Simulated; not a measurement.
Input:

Input:
```yaml
crystal:
  periodic: [false, false, false]
  atoms:
    - {symbol: C, position_ang: [-1.30140524, -1.18480293, 0.04320733]}
    - {symbol: I, position_ang: [0.21068024, 0.19180387, -0.00699469]}
    - {symbol: H, position_ang: [-1.68009966, -1.49242257, 1.00329335]}
    - {symbol: H, position_ang: [-1.67752164, -1.56436514, -0.89181858]}
basis:
  gaussian:
    orbitals: def2-TZVPD
hamiltonian:
  xc: {name: r2SCAN0}
magnetization: {spin_polarized: true, initial_magnetization: 1}
output: {forces: true}
```

Question: What final total energy does it print?

Answer: -337.02824 Eh (r2SCAN0/def2-TZVPD). The basis has 114 functions.

It need not be the lowest isomer of its formula.
